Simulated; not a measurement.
Reactions of BFH₆OSi₂ (`B[Si](O)(F)[SiH3]`).

Isolated molecules relaxed with PBE0-D4/def2-TZVP; ΔE leaves out vibrations. CBS: MP2 limit from def2 TZ/QZ plus the TZ coupled-cluster correction, frozen cores. Functionals use def2-TZVPP. B3LYP here is the variant with VWN-RPA as its local correlation; programs differ in this. For As, Br, Ga outer-core shells are correlated without core-valence functions, which leaves a few kJ/mol of doubt a bond. Scalar relativity is left out up to krypton. One conformer a species, not always the lowest.

```json
{"reaction": "`B[Si](O)(F)[SiH3]` + `CS[SiH](N)F` → `B[Si](O)(F)F` + `CS[SiH](N)[SiH3]`", "MP2/CBS(def2) (kcal/mol)": "-5.1", "B3LYP-D4 (kcal/mol)": "-4.0", "PBE0-D4 (kcal/mol)": "-4.2"}
{"reaction": "`B[Si](O)(F)[SiH3]` + `[OH][GaH][Br]` → `[SiH3][O][GaH][Br]` + `B[SiH](O)F`", "MP2/CBS(def2) (kcal/mol)": "-27.6", "B3LYP-D4 (kcal/mol)": "-24.6", "PBE0-D4 (kcal/mol)": "-20.6"}
{"reaction": "`B[Si](O)(F)[SiH3]` + `N[AsH2]` → `N[AsH][SiH3]` + `B[SiH](O)F`", "MP2/CBS(def2) (kcal/mol)": "-9.9", "B3LYP-D4 (kcal/mol)": "-7.1", "PBE0-D4 (kcal/mol)": "-6.3"}
{"reaction": "`B[Si](O)(F)[SiH3]` + `[OH][Al]([SH])[Cl]` → `[SiH3][O][Al]([SH])[Cl]` + `B[SiH](O)F`", "MP2/CBS(def2) (kcal/mol)": "-29.5", "B3LYP-D4 (kcal/mol)": "-26.9", "PBE0-D4 (kcal/mol)": "-22.7"}
{"reaction": "`B[Si](O)(F)[SiH3]` + `C[SiH](O)F` → `BO[SiH](C)F` + `O[SiH](F)[SiH3]`", "MP2/CBS(def2) (kcal/mol)": "-41.1", "B3LYP-D4 (kcal/mol)": "-40.3", "PBE0-D4 (kcal/mol)": "-37.8"}
{"reaction": "`B[Si](O)(F)[SiH3]` + `CB[SiH2]S` → `BS[SiH2]BC` + `O[SiH](F)[SiH3]`", "MP2/CBS(def2) (kcal/mol)": "-31.9", "B3LYP-D4 (kcal/mol)": "-29.2", "PBE0-D4 (kcal/mol)": "-28.9"}
```

Give the CCSD(T)/CBS values in the same order. (An estimate is asked.)

The program gave: -4.6, -25.6, -8.1, -27.6, -39.7, -29.6 kcal/mol.

Largest T1 diagnostic: 0.014, for `BS[SiH2]BC`.

Wall-clock times of runs on species here (5 to 14 atoms): PBE0-D4/def2-TZVPP single point (16 runs), 1.3 to 6.5 s each on 2 to 4 threads, plus one NVIDIA H100 GPU for one of the runs; CCSD(T)/def2-TZVPP single point (16 runs), 7.5 s to 6 min each on 2 to 4 threads, plus one NVIDIA H100 GPU for one of the runs. They ran on various AMD EPYC, Arm Neoverse and Intel Xeon processors (where recorded). Some hosts and some GPUs were shared, and the program was a development build.
